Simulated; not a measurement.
Nb V, configuration [Ar] 3d10 4s1 4p6 4d1 5d1 (not the ground configuration). Method: scalar-relativistic Kohn-Sham, exchange-only LDA, spin-polarised, spherical densities, point nucleus; open shells are filled with parallel spins first (spin-orbit coupling, left out, can overturn this in heavy ions); computed with a radial shooting solver on a logarithmic mesh with Libxc functionals.

Unscreened Slater integrals over Kohn-Sham orbitals (cm^-1). They are taken over the spin-up orbitals.

integral,value
"F0(5d,5d)",54732
"F2(5d,5d)",29250
"F4(5d,5d)",20180
"F0(5d,4d)",68969
"F2(5d,4d)",19504
"F4(5d,4d)",9558.6
"G0(5d,4d)",5277.4
"G2(5d,4d)",6646.9
"G4(5d,4d)",5511.5
"F0(5d,4p)",71228
"F2(5d,4p)",16999
"G1(5d,4p)",8962.8
"G3(5d,4p)",6645.6
"F0(5d,4s)",72073
"G2(5d,4s)",8502.2
"F0(4d,4d)",129820
"F2(4d,4d)",66738
"F4(4d,4d)",44310
"F0(4d,4p)",142850
"F2(4d,4p)",71922
"G1(4d,4p)",90119
"G3(4d,4p)",55605
"F0(4d,4s)",147370
"G2(4d,4s)",65978
"F0(4p,4p)",161380
"F2(4p,4p)",85391
"F0(4p,4s)",168240
"G1(4p,4s)",114550
"F0(4s,4s)",176250

Derived for the open shells (J is the average intra-shell exchange parameter used in DFT+U). 4d: Racah B = F2/49 - 5 F4/441 = 859.6 cm^-1, C = 35 F4/441 = 3517 cm^-1, C/B = 4.09, F4/F2 = 0.664, J = (F2 + F4)/14 = 7932 cm^-1. 5d: Racah B = F2/49 - 5 F4/441 = 368.1 cm^-1, C = 35 F4/441 = 1602 cm^-1, C/B = 4.35, F4/F2 = 0.690, J = (F2 + F4)/14 = 3531 cm^-1.

Timing: the calculation behind this needed 0.24 s on one thread of Arm Neoverse N1. The host was shared, so the time is rough.
